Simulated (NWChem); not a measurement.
```
          SMILES   formula       geometry optimised at
-  -------------  --------  --------------------------
A  O1[SiH2]OC=C1  C2H4O2Si               PBE0/def2-SVP
B       C1CSC=C1     C4H6S  B3LYP/6-31G* (spherical d)
C         C#CCSC     C4H6S  B3LYP/6-31G* (spherical d)
D    O=CC(C)(F)F   C3H4F2O  B3LYP/6-31G* (spherical d)
```

Q: Rank by dipole moment, lowest first, as NWChem gives it at TPSSh/def2-TZVP. Flexible species stand in one conformer each, which need not be the lowest.

A: A (0.02 D), D (0.81 D), C (1.29 D), B (1.63 D)
